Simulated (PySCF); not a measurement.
B(H)(F)2(OH2) (BF2H3O), SMILES FBF.O (of its parts, which are bonded in the computed structure), neutral, multiplicity 1. Atoms are numbered in the order given.

```xyz
7

B     -0.3297     0.4616     0.0000
H     -0.3269     1.6793     0.0000
F     -0.6930    -0.1850     1.1519
F     -0.6930    -0.1850    -1.1519
O      1.4348     0.0537     0.0000
H      1.4853    -0.5436     0.7770
H      1.4853    -0.5436    -0.7770
```

Coordinates come from a PBE-D3(BJ)/def2-SVP optimisation.

All values below come from PBE/def2-TZVPD in PySCF.

Symmetry labels are those of the subgroup Cs that the program uses (full group Cs).

Question: List the valence orbital energies around the gap with their symmetry. (Estimate from the structure and the level; the computed values follow.)

Answer: 
```
orbital  symmetry  energy (eV)
-------  --------  -----------
HOMO−7         A'       -12.35
HOMO−6         A"       -11.86
HOMO−5         A'       -11.55
HOMO−4         A'       -10.71
HOMO−3         A"        -9.50
HOMO−2         A'        -9.17
HOMO−1         A"        -9.04
HOMO           A'        -7.75
LUMO           A'        -1.43
LUMO+1         A"         0.26
LUMO+2         A'         0.53
LUMO+3         A'         0.83
```
